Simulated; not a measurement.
Steps of a relaxation of CH₄OSZn, SMILES `C[S][Zn][OH]` with RKS PBE0-D4/def2-TZVP.

```sh
$ dft run in.yaml --threads 4 --pin off --events-out ev --progress --plain --max-ram 10444MiB
```

```yaml
crystal:
  periodic: [false, false, false]
  atoms:
    - {symbol: C, position_ang: [0.107800, 1.229860, 0.557710]}
    - {symbol: S, position_ang: [-1.497340, 0.419140, 0.863850]}
    - {symbol: Zn, position_ang: [-0.960790, -1.478590, -0.186990]}
    - {symbol: O, position_ang: [0.455020, -1.784360, -1.155650]}
    - {symbol: H, position_ang: [-0.041450, 2.276400, 0.805750]}
    - {symbol: H, position_ang: [0.867460, 0.801340, 1.204820]}
    - {symbol: H, position_ang: [0.387770, 1.132130, -0.486920]}
    - {symbol: H, position_ang: [0.681530, -2.595920, -1.602580]}
basis:
  gaussian: {orbitals: def2-TZVP}
hamiltonian: {xc: pbe0, dispersion: d4}
relax: {f_tol: 0.005, max_steps: 150}
```

Positions (Å) and forces (eV/Å) along the path, 16 of 17 steps:

```xyz
8
step=1 energy=-62392.9236 eV
C     0.108    1.230    0.558   -0.209   -0.332   -0.019
S    -1.497    0.419    0.864   -0.454   -0.713   -0.048
Zn   -0.961   -1.479   -0.187   -0.406    1.506    0.837
O     0.455   -1.784   -1.156    0.727   -0.614   -0.678
H    -0.041    2.276    0.806    0.035    0.152    0.011
H     0.867    0.801    1.205    0.157    0.060   -0.031
H     0.388    1.132   -0.487    0.164    0.082   -0.029
H     0.682   -2.596   -1.603   -0.015   -0.141   -0.043
8
step=2 energy=-62393.1561 eV
C     0.076    1.225    0.573   -0.107    0.169    0.151
S    -1.545    0.446    0.908   -0.043   -0.719   -0.236
Zn   -0.841   -1.322   -0.192    0.116    0.631    0.136
O     0.509   -1.854   -1.219    0.045   -0.399   -0.178
H    -0.055    2.278    0.818    0.112    0.082   -0.032
H     0.853    0.806    1.208    0.044    0.017    0.012
H     0.365    1.137   -0.472    0.042    0.067   -0.038
H     0.639   -2.715   -1.624   -0.209    0.152    0.186
8
step=3 energy=-62393.2707 eV
C     0.059    1.280    0.607   -0.013    0.148    0.072
S    -1.526    0.389    0.884   -0.016    0.039    0.051
Zn   -0.734   -1.244   -0.239    0.627   -0.438   -0.573
O     0.531   -1.985   -1.288   -0.303   -0.337    0.048
H    -0.106    2.324    0.880   -0.002   -0.026   -0.005
H     0.854    0.875    1.232   -0.022    0.028    0.029
H     0.375    1.247   -0.437   -0.033    0.066    0.035
H     0.546   -2.885   -1.641   -0.239    0.518    0.344
8
step=4 energy=-62393.3476 eV
C     0.050    1.346    0.641   -0.074    0.201    0.074
S    -1.474    0.337    0.826    0.127   -0.040   -0.084
Zn   -0.562   -1.216   -0.337   -0.300   -0.031    0.143
O     0.523   -2.147   -1.349    0.559    1.448    0.187
H    -0.181    2.358    0.980    0.012   -0.072   -0.003
H     0.858    0.946    1.251    0.029    0.049    0.032
H     0.373    1.405   -0.399    0.004    0.073    0.037
H     0.413   -3.029   -1.612   -0.357   -1.629   -0.385
8
step=5 energy=-62393.4389 eV
C     0.062    1.413    0.673   -0.119    0.243    0.081
S    -1.396    0.301    0.752    0.118    0.109    0.029
Zn   -0.516   -1.267   -0.402   -0.030   -0.035   -0.026
O     0.446   -2.250   -1.502    0.159   -0.087   -0.223
H    -0.273    2.376    1.073    0.065   -0.107   -0.037
H     0.883    1.051    1.291   -0.036   -0.027    0.000
H     0.414    1.579   -0.347   -0.075   -0.043    0.070
H     0.381   -3.203   -1.537   -0.082   -0.053    0.107
8
step=6 energy=-62393.4719 eV
C     0.056    1.472    0.703   -0.072    0.176   -0.048
S    -1.333    0.277    0.701    0.081    0.117   -0.015
Zn   -0.433   -1.264   -0.489    0.015   -0.128   -0.024
O     0.447   -2.375   -1.551    0.055   -0.006   -0.116
H    -0.322    2.393    1.159    0.045   -0.180   -0.050
H     0.892    1.104    1.296    0.000    0.022   -0.004
H     0.395    1.713   -0.310   -0.061   -0.047    0.156
H     0.299   -3.320   -1.508   -0.063    0.047    0.101
8
step=8 energy=-62393.4861 eV
C     0.058    1.501    0.717   -0.048    0.049   -0.041
S    -1.293    0.269    0.657    0.041    0.062    0.002
Zn   -0.397   -1.281   -0.531    0.022   -0.011   -0.016
O     0.413   -2.431   -1.612   -0.019   -0.136   -0.033
H    -0.355    2.387    1.205    0.031   -0.095   -0.030
H     0.902    1.139    1.302   -0.004    0.008    0.000
H     0.393    1.787   -0.282   -0.031   -0.020    0.082
H     0.278   -3.370   -1.457    0.008    0.142    0.035
8
step=9 energy=-62393.4944 eV
C     0.059    1.506    0.719    0.000    0.034    0.015
S    -1.291    0.284    0.610    0.028   -0.013   -0.022
Zn   -0.390   -1.269   -0.574   -0.024   -0.006   -0.004
O     0.352   -2.464   -1.656   -0.013   -0.168    0.023
H    -0.349    2.359    1.261    0.008   -0.013   -0.002
H     0.912    1.119    1.275   -0.007   -0.008   -0.005
H     0.380    1.846   -0.264   -0.007   -0.007    0.010
H     0.328   -3.382   -1.371    0.015    0.181   -0.016
8
step=10 energy=-62393.5003 eV
C     0.065    1.498    0.721    0.013   -0.006   -0.013
S    -1.293    0.289    0.583   -0.084    0.113    0.083
Zn   -0.430   -1.253   -0.617    0.091   -0.162   -0.135
O     0.254   -2.490   -1.699   -0.053    0.058    0.064
H    -0.337    2.341    1.282    0.004    0.005    0.004
H     0.915    1.091    1.267    0.000   -0.003    0.001
H     0.389    1.855   -0.256    0.001    0.010    0.008
H     0.436   -3.333   -1.281    0.028   -0.014   -0.012
8
step=11 energy=-62393.5038 eV
C     0.070    1.493    0.718   -0.005    0.005   -0.006
S    -1.322    0.324    0.562    0.021   -0.021   -0.003
Zn   -0.470   -1.264   -0.610   -0.015   -0.007   -0.017
O     0.153   -2.525   -1.695    0.020   -0.015    0.025
H    -0.311    2.340    1.290    0.001    0.000    0.004
H     0.906    1.058    1.262    0.000   -0.005    0.000
H     0.405    1.855   -0.252    0.002   -0.002   -0.002
H     0.568   -3.281   -1.276   -0.023    0.045   -0.001
8
step=12 energy=-62393.5039 eV
C     0.069    1.492    0.718   -0.006    0.002   -0.006
S    -1.322    0.325    0.558    0.020   -0.017    0.000
Zn   -0.470   -1.264   -0.613   -0.026    0.020   -0.003
O     0.155   -2.524   -1.695    0.028   -0.033    0.014
H    -0.311    2.338    1.291    0.000    0.001    0.004
H     0.905    1.055    1.262    0.000   -0.005    0.000
H     0.406    1.856   -0.251    0.002   -0.002   -0.003
H     0.568   -3.279   -1.271   -0.018    0.035   -0.007
8
step=13 energy=-62393.5043 eV
C     0.069    1.490    0.717    0.008   -0.012    0.004
S    -1.322    0.321    0.561   -0.007    0.008    0.003
Zn   -0.475   -1.259   -0.622    0.001    0.000    0.000
O     0.169   -2.518   -1.695    0.001    0.001   -0.005
H    -0.308    2.334    1.294   -0.002    0.001    0.001
H     0.907    1.051    1.256   -0.002    0.002   -0.004
H     0.402    1.857   -0.253   -0.001    0.001   -0.002
H     0.559   -3.277   -1.259    0.002    0.000    0.004
8
step=14 energy=-62393.4709 eV rejected
C     0.072    1.473    0.709    0.035   -0.048    0.072
S    -1.354    0.346    0.539    0.015    0.005   -0.041
Zn   -0.536   -1.247   -0.655   -0.032    0.142    0.153
O     0.114   -2.532   -1.685    0.962   -1.204    0.706
H    -0.272    2.313    1.315   -0.001   -0.035   -0.032
H     0.902    0.993    1.230   -0.044    0.045   -0.042
H     0.408    1.855   -0.254   -0.010   -0.004   -0.002
H     0.665   -3.201   -1.199   -0.925    1.098   -0.813
8
step=15 energy=-62393.5043 eV
C     0.069    1.487    0.716    0.004   -0.004    0.008
S    -1.327    0.323    0.560   -0.001    0.001   -0.004
Zn   -0.479   -1.255   -0.623   -0.005    0.005    0.008
O     0.173   -2.513   -1.692    0.012   -0.025    0.003
H    -0.304    2.331    1.297    0.002    0.001    0.000
H     0.908    1.044    1.250   -0.003    0.003   -0.004
H     0.400    1.856   -0.254   -0.001    0.001   -0.002
H     0.560   -3.272   -1.253   -0.007    0.018   -0.010
8
step=16 energy=-62393.5044 eV
C     0.069    1.486    0.715    0.001    0.001    0.003
S    -1.329    0.325    0.558    0.001   -0.001   -0.003
Zn   -0.481   -1.255   -0.623   -0.005    0.004    0.005
O     0.173   -2.513   -1.691    0.000   -0.002   -0.005
H    -0.302    2.329    1.298    0.001   -0.001    0.001
H     0.908    1.040    1.248   -0.002    0.001   -0.001
H     0.399    1.856   -0.254    0.000    0.001   -0.001
H     0.563   -3.270   -1.251    0.003   -0.003    0.001
8
step=17 energy=-62393.5044 eV
C     0.069    1.486    0.715    0.000    0.000   -0.001
S    -1.331    0.328    0.554    0.000    0.000    0.001
Zn   -0.484   -1.256   -0.623    0.000    0.000    0.000
O     0.168   -2.517   -1.690    0.000    0.001   -0.001
H    -0.300    2.327    1.302    0.000    0.000    0.000
H     0.908    1.037    1.245    0.000   -0.001    0.000
H     0.399    1.860   -0.253    0.000    0.000    0.000
H     0.571   -3.266   -1.249    0.000   -0.001    0.001
```

Run time 35 s (4 threads of an Intel Xeon Platinum 8488C on a shared host); peak host memory 0.49 GiB.
